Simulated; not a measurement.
The numbers below are computed, except where a source is named.
At75+, configuration [Ne]. Code: a radial shooting solver on a logarithmic mesh with Libxc functionals. Model: scalar-relativistic Kohn-Sham, r2SCAN, spin-polarised, spherical densities, finite nucleus; meta-GGA in the generalised Kohn-Sham scheme; Fermi nuclear charge, rms radius 5.5391 fm.

Unscreened Slater integrals over Kohn-Sham orbitals (cm^-1). They are taken over the spin-up orbitals.

integral,value
"F0(2p,2p)",3464200
"F2(2p,2p)",1634700
"F0(2p,2s)",3261200
"G1(2p,2s)",1883300
"F0(2p,1s)",4732900
"G1(2p,1s)",904660
"F0(2s,2s)",3137200
"F0(2s,1s)",4473100
"G0(2s,1s)",476270
"F0(1s,1s)",1.3739e+07

Cost: the calculation behind this needed 0.06 s of wall time on one thread (processor not recorded).
